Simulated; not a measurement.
Results of a calculation; reference values are marked as such.
N III, 5 electrons, occupied as [He] 2s2 2p1.

Code: a radial shooting solver on a logarithmic mesh with Libxc functionals. Model: scalar-relativistic Kohn-Sham, r2SCAN, spin-polarised, spherical densities, finite nucleus; open shells are filled with parallel spins first; meta-GGA in the generalised Kohn-Sham scheme; Fermi nuclear charge, rms radius 2.5582 fm.

Energy parts (eV):
part                     energy
total                 -1440.334
kinetic                1438.871
electron-nucleus      -3221.779
Hartree                 499.218
exchange-correlation   -156.645

Orbitals (lengths in bohr, moments of r in powers of bohr; <r^-3> diverges for s and p1/2; r(max) is where P^2 peaks):
orbital  occ.  eigenvalue (eV)  <r^-3>  r(max)     <r>  <1/r>
1s up       1        -429.0407       -  0.1483  0.2291  6.650
1s down     1        -428.0050       -  0.1482  0.2283  6.664
2s up       1         -51.3210       -  0.9526   1.163  1.243
2s down     1         -48.1400       -  0.9662   1.186  1.212
2p up       1         -38.5843   4.704  0.8637   1.130  1.144
2p down     0         -35.4056   4.450  0.8901   1.165  1.114

The highest occupied level is 2p up at -38.584 eV. For comparison, the ionisation energy in NIST's Atomic Spectra Database is 47.445 eV (semi-empirical). In exact Kohn-Sham theory the highest level is minus the ionisation energy, but local and semilocal functionals leave it too shallow, through self-interaction and a potential that decays too fast; potentials with the right tail come closer. The spin density at the nucleus is 0.0276 e/bohr^3 (1s -0.3837, 2s 0.4114). The electron density at the nucleus is 214.3 e/bohr^3 (large components only). Summed over all electrons, <r^2> = 4.974 bohr^2, which gives a Langevin (diamagnetic) susceptibility term of -3.94 x 10^-6 cm^3/mol.

Run time: the calculation behind this took 0.14 s on one thread (processor not recorded).
